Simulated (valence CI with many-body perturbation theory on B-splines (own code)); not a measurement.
## Fm XCV: electric-dipole lines

Calculated by relativistic CI+MBPT: four valence electrons over a frozen Dirac-Fock core [He], a basis of 11 s, 11 p, 9 d, 7 f, 5 g, 2 h, 1 i functions for each j, with the one-electron correlation potential Σ1, the two-electron term Σ2, the three-electron term Σ3, Breit, model QED; selected CI, second order for the rest (own B-spline code, finite nucleus).

The last digits are not significant, and no measured levels were compared; by estimate large intervals hold to a few tenths of a per cent, small ones and those within an open d or f shell to about a per cent. Among the levels kept, up to 320 cm⁻¹ of a level comes from second order outside the variational space, and about a tenth of that is noise between levels of different J, which matters for small intervals.

Lines 101 to 150 of 197 in falling wavelength, among levels below 2237.8 Ry, chosen from the strongest by gf and those to the six lowest levels. Wavelengths and rates use the calculated energies. Electric multipoles are in the length gauge, E1 and E2 with the static RPA response of the core. Weak lines are less certain than strong ones. Lines between different terms over intervals too small for the method are left out, as are lines whose strength nearly cancels. The highest levels of a list are the least certain.

Levels are named by their leading jj configuration (3d3/2^4 stands for four electrons in 3d with j = 3/2), which in mixed levels can hold well under half, so a name can repeat and another be missing. Letters in brackets count levels of one name in rising energy.

| λ vac (Å) | Upper | Lower | A (s⁻¹) | S (a.u.) |
| --- | --- | --- | --- | --- |
| 0.7804 | (2s 2p1/2^2 3s) J=0 | (2s 2p1/2^2 2p3/2) J=1 | 1.12e+15 | 2.63e-04 |
| 0.7796 | (2p1/2^2 2p3/2 3s) J=2 | (2p1/2^2 2p3/2^2) J=2 | 5.89e+14 | 6.89e-04 |
| 0.7789 | (2p1/2^2 2p3/2 3s) J=1 | (2p1/2^2 2p3/2^2) J=2 | 9.74e+14 | 6.82e-04 |
| 0.7777 | (2s 2p1/2 2p3/2 3s) J=1 [b] | (2s 2p1/2 2p3/2^2) J=2 [b] | 8.19e+14 | 5.70e-04 |
| 0.7770 | (2s 2p1/2^2 3s) J=1 | (2s 2p1/2^2 2p3/2) J=2 | 9.89e+14 | 6.87e-04 |
| 0.7769 | (2s 2p1/2 2p3/2 3s) J=2 [c] | (2s 2p1/2 2p3/2^2) J=2 [b] | 4.52e+14 | 5.23e-04 |
| 0.7768 | (2s 2p1/2 2p3/2 3s) J=3 | (2s 2p1/2 2p3/2^2) J=3 | 5.29e+14 | 8.57e-04 |
| 0.7766 | (2s 2p1/2 2p3/2 3s) J=2 [a] | (2s 2p1/2 2p3/2^2) J=2 [a] | 5.28e+14 | 6.10e-04 |
| 0.7761 | (2s^2 2p1/2 3s) J=1 | (2s^2 2p1/2 2p3/2) J=2 | 9.77e+14 | 6.76e-04 |
| 0.7756 | (2s^2 2p1/2 3s) J=0 | (2s^2 2p1/2 2p3/2) J=1 | 1.18e+15 | 2.71e-04 |
| 0.7754 | (2s^2 2p1/2 3s) J=1 | (2s^2 2p1/2 2p3/2) J=1 | 1.94e+14 | 1.34e-04 |
| 0.7747 | (2s 2p1/2 2p3/2 3s) J=2 [b] | (2s 2p1/2 2p3/2^2) J=3 | 8.20e+14 | 9.41e-04 |
| 0.7744 | (2s 2p1/2 2p3/2 3s) J=1 [a] | (2s 2p1/2 2p3/2^2) J=2 [a] | 8.93e+14 | 6.14e-04 |
| 0.7741 | (2s^2 2p3/2 3s) J=2 | (2s^2 2p3/2^2) J=2 | 5.95e+14 | 6.81e-04 |
| 0.7734 | (2s^2 2p3/2 3s) J=1 | (2s^2 2p3/2^2) J=2 | 9.87e+14 | 6.76e-04 |
| 0.7458 | (2s 2p1/2 2p3/2 3p1/2) J=2 [b] | (2s^2 2p3/2^2) J=2 | 1.59e+12 | 1.63e-06 |
| 0.6929 | (2s 2p1/2^2 3d3/2) J=1 | (2s 2p1/2^2 2p3/2) J=1 | 7.15e+14 | 3.52e-04 |
| 0.6927 | (2s 2p1/2^2 3d3/2) J=2 | (2s 2p1/2^2 2p3/2) J=1 | 6.12e+13 | 5.02e-05 |
| 0.6876 | (2s 2p1/2^2 3d3/2) J=1 | (2s 2p1/2^2 2p3/2) J=2 | 1.52e+14 | 7.29e-05 |
| 0.6875 | (2s 2p1/2^2 3d3/2) J=2 | (2s 2p1/2^2 2p3/2) J=2 | 8.63e+14 | 6.92e-04 |
| 0.6872 | (2s^2 2p1/2 3d3/2) J=2 | (2s^2 2p1/2 2p3/2) J=2 | 8.20e+14 | 6.57e-04 |
| 0.6867 | (2s^2 2p1/2 3d3/2) J=2 | (2s^2 2p1/2 2p3/2) J=1 | 9.19e+13 | 7.34e-05 |
| 0.6861 | (2s^2 2p1/2 3d3/2) J=1 | (2s^2 2p1/2 2p3/2) J=2 | 1.47e+14 | 7.04e-05 |
| 0.6856 | (2s^2 2p1/2 3d3/2) J=1 | (2s^2 2p1/2 2p3/2) J=1 | 7.65e+14 | 3.65e-04 |
| 0.6849 | (2s^2 2p3/2 3d3/2) J=2 | (2s^2 2p3/2^2) J=2 | 6.30e+14 | 4.99e-04 |
| 0.6846 | (2s^2 2p3/2 3d3/2) J=3 | (2s^2 2p3/2^2) J=2 | 2.44e+14 | 2.71e-04 |
| 0.6842 | (2s^2 2p3/2 3d3/2) J=1 | (2s^2 2p3/2^2) J=2 | 9.75e+14 | 4.63e-04 |
| 0.6816 | (2s^2 2p1/2 4d3/2) J=1 | (2s^2 2p3/2^2) J=2 | 5.08e+12 | 2.38e-06 |
| 0.6764 | (2s 2p1/2^2 3d5/2) J=2 | (2s 2p1/2^2 2p3/2) J=1 | 4.76e+15 | 3.63e-03 |
| 0.6730 | (2s 2p1/2^2 3p3/2) J=2 | (2s^2 2p1/2 2p3/2) J=2 | 6.11e+13 | 4.59e-05 |
| 0.6725 | (2s 2p1/2^2 3p3/2) J=2 | (2s^2 2p1/2 2p3/2) J=1 | 5.34e+14 | 4.01e-04 |
| 0.6722 | (2s 2p1/2^2 3d5/2) J=3 | (2s 2p1/2^2 2p3/2) J=2 | 5.32e+15 | 5.58e-03 |
| 0.6714 | (2s 2p1/2^2 3d5/2) J=2 | (2s 2p1/2^2 2p3/2) J=2 | 4.83e+14 | 3.61e-04 |
| 0.6713 | (2s^2 2p1/2 3d5/2) J=3 | (2s^2 2p1/2 2p3/2) J=2 | 5.33e+15 | 5.57e-03 |
| 0.6712 | (2s^2 2p1/2 3d5/2) J=2 | (2s^2 2p1/2 2p3/2) J=2 | 4.87e+14 | 3.63e-04 |
| 0.6707 | (2s^2 2p1/2 3d5/2) J=2 | (2s^2 2p1/2 2p3/2) J=1 | 4.32e+15 | 3.22e-03 |
| 0.5710 | (2s^2 2p3/2 3p1/2) J=2 | (2s 2p1/2^2 2p3/2) J=1 | 6.20e+12 | 2.85e-06 |
| 0.5675 | (2s^2 2p3/2 3p1/2) J=2 | (2s 2p1/2^2 2p3/2) J=2 | 3.50e+12 | 1.58e-06 |
| 0.5674 | (2s^2 2p3/2 3p1/2) J=1 | (2s 2p1/2^2 2p3/2) J=2 | 6.37e+12 | 1.72e-06 |
| 0.5646 | (2s 2p1/2 2p3/2 3s) J=2 [b] | (2s 2p1/2^2 2p3/2) J=1 | 2.49e+13 | 1.10e-05 |
| 0.5632 | (2s 2p1/2 2p3/2 3s) J=2 [a] | (2s 2p1/2^2 2p3/2) J=2 | 1.16e+14 | 5.12e-05 |
| 0.5623 | (2s 2p1/2 2p3/2 3s) J=1 [b] | (2s 2p1/2^2 2p3/2) J=1 | 1.71e+14 | 4.49e-05 |
| 0.5622 | (2s 2p1/2 2p3/2 3s) J=3 | (2s 2p1/2^2 2p3/2) J=2 | 2.17e+14 | 1.33e-04 |
| 0.5622 | (2s 2p1/2 2p3/2 3s) J=0 | (2s 2p1/2^2 2p3/2) J=1 | 2.09e+14 | 1.83e-05 |
| 0.5621 | (2s 2p1/2 2p3/2 3s) J=1 [a] | (2s 2p1/2^2 2p3/2) J=2 | 1.79e+14 | 4.71e-05 |
| 0.5618 | (2s^2 2p1/2 3s) J=1 | (2s^2 2p1/2^2) J=0 | 1.90e+14 | 4.98e-05 |
| 0.5618 | (2s 2p1/2 2p3/2 3s) J=2 [c] | (2s 2p1/2^2 2p3/2) J=1 | 1.66e+14 | 7.28e-05 |
| 0.5618 | (2s 2p1/2 2p3/2 3s) J=1 [c] | (2s 2p1/2^2 2p3/2) J=1 | 4.57e+13 | 1.20e-05 |
| 0.5611 | (2s 2p1/2 2p3/2 3s) J=2 [b] | (2s 2p1/2^2 2p3/2) J=2 | 9.29e+13 | 4.05e-05 |
| 0.5593 | (2s^2 2p3/2 3s) J=2 | (2s^2 2p1/2 2p3/2) J=2 | 1.29e+14 | 5.57e-05 |

The run behind this took 3.1 min on one thread of Arm Neoverse V1. The host was shared, so the time is rough.
